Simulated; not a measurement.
Reaction (ligand exchange at the Si–C bond): `C=NC(F)[SiH3]` + `[GaH2][SeH]` → `[SiH3][Se][GaH2]` + `C=NCF`

Gas-phase electronic energies from the program, PBE0-D4/def2-TZVP geometries. CCSD(T)/CBS is the MP2 limit (def2-TZVPP, def2-QZVPP) plus CCSD(T) − MP2 in def2-TZVPP, frozen cores. For Ga, Se outer-core shells are correlated without core-valence functions, which leaves a few kJ/mol of doubt a bond. Scalar relativity is left out up to krypton. Each species was taken in one conformer, which may not be the lowest.

```tsv
species	CCSD(T)/CBS(def2) energy (Eh)
`C=NC(F)[SiH3]`	-523.23898
`[GaH2][SeH]`	-4326.46797
`[SiH3][Se][GaH2]`	-4616.77283
`C=NCF`	-232.96675
```

(1) Work out ΔE.

Largest T1 diagnostic among the species: 0.013.

Results:

(1) ΔE = (-4616.77283) + (-232.96675) − (-523.23898) − (-4326.46797) = -0.03263 Eh = -85.7 kJ/mol.

From BLYP to BHLYP (50 % exact exchange), in def2-TZVPP and without D4, ΔE moves by −11.7 kJ/mol. At CCSD(T), def2-SVP lies +11.2 kJ/mol from the extrapolated value and def2-TZVPP +3.4 kJ/mol.

Wall times of runs on species here (5 to 11 atoms): PBE0-D4/def2-TZVPP single point (4 runs), 1.8 to 2.8 s each; PBE0-D4/def2-TZVP vibrational analysis (4 runs), 51 s to 2.4 min each. They ran on 2 to 4 threads of various Arm Neoverse and Intel Xeon processors (where recorded). Some hosts were shared, and the program was a development build.
